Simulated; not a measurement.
The numbers below are computed, except where a source is named.
He+, configuration 1s0.5 2p0.5 (fractional occupations, a model configuration).

Code: a radial shooting solver on a logarithmic mesh with Libxc functionals. Model: non-relativistic Kohn-Sham, LDA (Slater exchange, Perdew-Zunger correlation), spin-unpolarised, spherical densities, point nucleus; without spin polarisation the odd electron is poorly described.

Energy parts (hartree):
total: -1.20634
kinetic: 1.18477
electron-nucleus: -2.42931
Hartree: 0.29908
exchange-correlation: -0.26088

Orbitals (lengths in bohr, moments of r in powers of bohr; r(max) is where P^2 peaks):
orbital,occ.,eigenvalue (hartree),r(max)
1s,0.5,-1.68834,0.4964
2p,0.5,-0.28572,2.353

The highest occupied level is 2p at -7.775 eV. Summed over all electrons, <r^2> = 5.636 bohr^2, which gives a Langevin (diamagnetic) susceptibility term of -4.46 x 10^-6 cm^3/mol.

Run time: the calculation behind this needed 0.04 s of wall time on one thread (processor not recorded).
